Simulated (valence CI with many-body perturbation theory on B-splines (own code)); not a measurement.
Mc XLIII: magnetic and hyperfine properties of the levels

Computed by relativistic CI+MBPT: five valence electrons over a frozen Dirac-Fock core [Xe] 4f14, a basis of 7 s, 7 p, 8 d, 6 f, 4 g, 1 h functions for each j, with the one-electron correlation potential Σ1, the two-electron term Σ2, the three-electron term Σ3, Breit, model QED; selected CI, second order for the rest (own B-spline code, finite nucleus).

The last digits are not significant, and no measured levels were compared; by estimate large intervals hold to a few tenths of a per cent, small ones and those within an open d or f shell to about a per cent. The list stops below the first excitations out of the core. Only levels of the ground parity were solved; by the run's estimate the other parity begins above the list, which can be wrong where configurations are misplaced. The start configuration was taken from a lighter ion of the sequence.

A/g_I is the dipole constant over the nuclear g factor μ/I (μ in nuclear magnetons, uniformly magnetised nucleus), B/Q the quadrupole constant per barn. Both hold the static response of the core; the bare values leave it out. Large factors of s and p1/2 electrons are usually good to 5 to 10 %; those of open d and f shells near neutrality can be off by tens of per cent, and small factors of p3/2, d and f electrons come from cancelling terms and can be off by a factor of two or in sign, in half-filled shells by more. B is blank for J = 1/2, where it vanishes, and for nearly pure S terms. Energies count from the lowest level.

Levels are named by their leading jj configuration (3d3/2^4 stands for four electrons in 3d with j = 3/2), which in mixed levels can hold well under half, so a name can repeat and another be missing. Letters in brackets count levels of one name in rising energy.

```tsv
Level	E (cm⁻¹)	g	A/g_I (MHz)	A/g_I bare	B/Q (MHz/b)	B/Q bare
(5d3/2^4 5d5/2) J=5/2	0	1.234	9860	14800	34600	30500
(5d3/2^3 5d5/2^2) J=5/2 [a]	337990	1.326	2200	7480	9710	8100
(5d3/2^3 5d5/2^2) J=7/2 [a]	368980	1.176	12700	16500	43800	40100
(5d3/2^3 5d5/2^2) J=3/2 [a]	373520	1.119	18900	23200	32200	29400
(5d3/2^3 5d5/2^2) J=11/2	377030	1.095	19500	23000	-9780	-10600
(5d3/2^3 5d5/2^2) J=9/2	389470	1.132	16400	20100	40400	36700
(5d3/2^3 5d5/2^2) J=5/2 [b]	399230	1.123	17300	21100	-3850	-3240
(5d3/2^3 5d5/2^2) J=7/2 [b]	410070	1.058	22400	25800	-49300	-45200
(5d3/2^3 5d5/2^2) J=1/2	411200	1.705	-23300	-14000		
(5d3/2^3 5d5/2^2) J=3/2 [b]	460310	0.812	40200	41400	-46300	-42600
(5d3/2^2 5d5/2^3) J=5/2 [a]	703280	1.350	-1100	3680	1100	1020
(5d3/2^2 5d5/2^3) J=7/2 [a]	728810	1.213	10000	14100	-325	-294
(5d3/2^2 5d5/2^3) J=11/2	733980	1.099	18800	22100	157	173
(5d3/2^2 5d5/2^3) J=9/2 [a]	737280	1.147	15100	18800	-2010	-1850
(5d3/2^2 5d5/2^3) J=1/2 [a]	746700	0.414	72300	71400		
(5d3/2^2 5d5/2^3) J=13/2	751330	1.072	20900	24100	-72.5	-26.9
(5d3/2^2 5d5/2^3) J=3/2 [a]	753410	1.161	14300	18200	-205	-303
(5d3/2^2 5d5/2^3) J=5/2 [b]	755190	1.020	24800	27700	-2400	-2070
(5d3/2^2 5d5/2^3) J=9/2 [b]	773040	1.108	18200	21600	584	554
(5d3/2^2 5d5/2^3) J=7/2 [b]	777880	0.988	27400	30100	-905	-768
(5d3/2^2 5d5/2^3) J=5/2 [c]	780860	1.057	22100	25100	1660	1400
(5d3/2^2 5d5/2^3) J=3/2 [b]	781050	0.871	36200	38000	2360	2270
(5d3/2^2 5d5/2^3) J=1/2 [b]	797930	1.739	-29800	-21800		
(5d3/2^2 5d5/2^3) J=7/2 [c]	801460	1.032	24100	27100	302	227
(5d3/2^2 5d5/2^3) J=9/2 [c]	824170	1.105	18400	21800	5390	5130
(5d3/2^2 5d5/2^3) J=3/2 [c]	859050	1.183	12400	16400	-4580	-4260
(5d3/2^2 5d5/2^3) J=5/2 [d]	873310	1.181	12600	16500	4210	4030
(5d3/2 5d5/2^4) J=5/2	1101500	1.270	4540	8510	-11400	-9720
```

Time and hardware: the run behind this took 4.8 min on one thread of AMD EPYC 7B13 (Zen 3). The host was shared with other jobs, which can slow a run.
